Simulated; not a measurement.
Cost and result for the atomization energy of `C1CC[C@H]2CCCC[C@H]2C1` (28 atoms, 29 bonds).

```csv
atom,x (Å),y (Å),z (Å)
C1,-2.208,-0.777,-0.810
C2,-1.473,-2.036,-0.325
C3,-0.370,-1.680,0.657
C4,0.724,-0.859,-0.026
C5,1.668,-0.225,1.002
C6,1.138,1.108,1.507
C7,1.040,2.133,0.367
C8,0.963,1.463,-1.006
C9,0.116,0.196,-0.994
C10,-1.347,0.477,-0.668
H11,-2.503,-0.905,-1.857
H12,-3.137,-0.643,-0.247
H13,-1.021,-2.556,-1.177
H14,-2.180,-2.741,0.120
H15,0.073,-2.583,1.088
H16,-0.794,-1.118,1.498
H17,1.313,-1.557,-0.632
H18,2.658,-0.070,0.558
H19,1.814,-0.920,1.835
H20,1.773,1.492,2.310
H21,0.153,0.951,1.958
H22,0.166,2.773,0.521
H23,1.907,2.800,0.386
H24,1.972,1.203,-1.342
H25,0.570,2.168,-1.745
H26,0.137,-0.227,-2.006
H27,-1.428,0.866,0.351
H28,-1.725,1.269,-1.322
```

Total charge 0; spin multiplicity 1. Geometry: relaxed with PBE0-D4/def2-TZVP. Program: an electronic-structure code. All runs use 4 threads of an AMD EPYC 7R13 on a shared host and a share of an NVIDIA H100 80 GB. Times are those of one run each, without the atoms' runs, and a repeat can differ threefold. Electronic energies, without spin–orbit coupling; frozen cores. CCSD(T)/CBS adds CCSD(T) − MP2 in def2-TZVPP to the MP2 limit, and its time is that of the two runs behind it. T1 = 0.009. B3LYP takes the VWN-RPA correlation (the form of Gaussian; ORCA's B3LYP/G).

CCSD(T)/CBS is a level of theory with its own doubt, some kJ/mol a heavy atom from the limit and from the frozen cores, so smaller differences don't rank the functionals.

```
                             level  functions  wall time  atomization (kcal/mol)  difference from CCSD(T)/CBS  per bond
                PBE0-D4/def2-TZVPP        562        7 s                  2840.7                         33.2       1.1
                ωB97X-V/def2-TZVPP        562      7.5 s                  2816.1                          8.6       0.3
r2SCAN-D4/def2-TZVPP (with forces)        562      7.5 s                  2816.5                          9.0       0.3
   PBE-D4/def2-TZVPP (with forces)        562      8.6 s                  2868.5                         61.0       2.1
                 B2PLYP/def2-TZVPP        562      9.5 s                  2777.8                        -29.7      -1.0
 B3LYP-D4/def2-TZVPP (with forces)        562       11 s                  2806.6                         -0.9       0.0
  ωB97M-V/def2-TZVPP (with forces)        562       22 s                  2818.0                         10.5       0.4
                    MP2/def2-QZVPP       1110       35 s                  2820.8                         13.3       0.5
                CCSD(T)/def2-TZVPP        562    2.8 min                  2750.6                        -56.9      -2.0
                 CCSD(T)/CBS(def2)          –    3.4 min                  2807.5                          0.0       0.0
```

In def2-TZVPP, CCSD(T) changes the Hartree–Fock value by +630.2 kcal/mol (the triples alone add +35.9 kcal/mol) and MP2 changes it by +667.2 kcal/mol; breaking electron pairs costs correlation energy, which Hartree–Fock lacks. The D4 term adds +30.1 kcal/mol with B3LYP and +16.4 kcal/mol with PBE0; it sums over pairs of atoms, weighted by their polarisabilities, and B3LYP, whose exchange is more repulsive, gets the larger term. From PBE to PBE0 (25 % exact exchange), in def2-TZVPP and without D4, the atomization energy moves by −25.0 kcal/mol: exact exchange takes away binding that semilocal exchange gives to molecules.
